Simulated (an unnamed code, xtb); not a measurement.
## Ranking isomers of C5H7Cl3

10 gas-phase structures of C5H7Cl3, from a drawn sample of its isomers (lower ones may exist). Each was relaxed with GFN2-xTB; where two conformers were screened, the lower at r2SCAN-D4/def2-SVP//GFN2-xTB is listed:

A. `C[C@H](Cl)/C=C\C(Cl)Cl`, a singlet
B. `Cl[C@@H]1C[C@@H](Cl)[C@@H](Cl)C1`, a singlet
C. `C=C(C)CC(Cl)(Cl)Cl`, a singlet
D. `ClC(Cl)(Cl)CC1CC1`, a singlet
E. `C=C[C@H](Cl)C(C)(Cl)Cl`, a singlet
F. `CC(C)=CC(Cl)(Cl)Cl`, a singlet
G. `C[C@H](Cl)CC=C(Cl)Cl`, a singlet
H. `Cl[C@H]1[C@H](Cl)CC[C@@H]1Cl`, a singlet
I. `C=C(C)C(Cl)(Cl)CCl`, a singlet
J. `ClC(Cl)(Cl)C1CCC1`, a singlet

Q: Which do you expect lowest at r2SCAN-D4/def2-SVP//GFN2-xTB, and how would the others follow?

A: Calculated order at r2SCAN-D4/def2-SVP//GFN2-xTB: H (0.0), B (0.6), G (18.0), I (21.0), E (21.1), A (22.7), F (25.2), J (25.6), C (26.1), D (28.5) kcal/mol. Less than 1 kcal/mol parts H and B; I and E; F and J; J and C, so the order within those pairs means little.

Energies above the lowest of each column, in kcal/mol; the last columns are at r2SCAN-D4/def2-SVP geometries and were run for some of them only (a dash: not run or not comparable):

| structure | GFN2-xTB | HF/STO-3G | r2SCAN-D4/def2-SVP//GFN2-xTB | r2SCAN-D4/def2-SVP | CCSD(T)/def2-SVP + ΔMP2/def2-TZVPP |
| --- | --- | --- | --- | --- | --- |
| H | 0.0 | 0.0 | 0.0 | 0.0 | 0.0 |
| B | 0.9 | 0.1 | 0.6 | 0.4 | 0.6 |
| G | 20.6 | 43.7 | 18.0 | 18.0 | 18.1 |
| I | 27.6 | 51.5 | 21.0 | – | – |
| E | 27.6 | 51.4 | 21.1 | – | – |
| A | 28.8 | 47.3 | 22.7 | – | – |
| F | 24.7 | 54.6 | 25.2 | – | – |
| J | 17.6 | 34.1 | 25.6 | – | – |
| C | 28.2 | 57.4 | 26.1 | – | – |
| D | 25.9 | 52.2 | 28.5 | – | – |

Every level run on H puts it lowest or level with the lowest. Some further structures that were screened fall inside this span and aren't listed. Flexible structures stand in one conformer each, not always the lowest. Frequencies (GFN2-xTB) were run for B, G, H alone. ΔMP2 is the change of the MP2 energy from the smaller to the larger basis.

Over these structures GFN2-xTB departs from r2SCAN-D4/def2-SVP//GFN2-xTB by 3.5 kcal/mol on average once a common shift is removed. The r2SCAN-D4/def2-SVP//GFN2-xTB energy: about 2 s on a shared host (unnamed code, xtb 6.7.1).

Hardware used for the timed runs behind this: 4 threads of Arm Neoverse V2. The machines were shared with other jobs. The unnamed code was a development build.
